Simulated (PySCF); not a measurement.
**Ra(OCH3)2 relaxed at several levels**

Computed with PySCF 2.14.0, def2-SVP on the ligands, density fitting, scalar-relativistic core potentials, no spin-orbit coupling, vacuum. Each row is relaxed at its own level from the same template. Distances are means of the shortest metal–ligand contacts, charges and spins Mulliken's; removal energies are rigid, with the ligand's formal charge and no counterpoise, so too large; for an anion taken off a cation in vacuum most of it is the attraction of opposite charges, and multiply charged cations can part far more cheaply with an electron moved from ligand to metal.

| level | basis on the metal | point group | M–OCH3 (Å) | charge on M (e) | dipole (D) | HOMO–LUMO gap (eV) | removal of one OCH3 (eV) | unstable modes (below −25 cm⁻¹) |
| --- | --- | --- | --- | --- | --- | --- | --- | --- |
| PBE | CRENBL with ECP78 | D3 | 2.434 | 1.07 | 0.00 | 1.84 | 7.57 | 3 (soft) |

What does the calculation give for PBE0, CRENBL with ECP78?

point group: Cs, M–OCH3 (Å): 2.358, charge on M (e): 1.19, dipole (D): 6.27, HOMO–LUMO gap (eV): 4.17, removal of one OCH3 (eV): 7.80, unstable modes (below −25 cm⁻¹): not given.
```xyz
11

Ra   -0.1944    1.8776    0.0000
O    -0.0340    0.5769    1.9599
C     0.0502   -0.4159    2.8981
H    -0.9448   -0.8020    3.2228
H     0.6161   -1.3112    2.5503
H     0.5571   -0.0883    3.8356
O    -0.0340    0.5769   -1.9599
C     0.0502   -0.4159   -2.8981
H    -0.9448   -0.8020   -3.2228
H     0.5571   -0.0883   -3.8356
H     0.6161   -1.3112   -2.5503
```

Members with unstable modes aren't minima as they stand: saddle points kept by symmetry or, where the modes are soft, flat surfaces and noise. Moved off a saddle point of the template and relaxed again: PBE, PBE0. One start shape was tried for each, so a minimum needn't be the lowest isomer.

Time and hardware: 7 timed runs behind this (inputs of 11 atoms) needed 0.7 s to 2.2 min of wall time each (median 14 s), on 2 threads of Arm Neoverse V2. The hosts were shared with other jobs, which can slow a run.
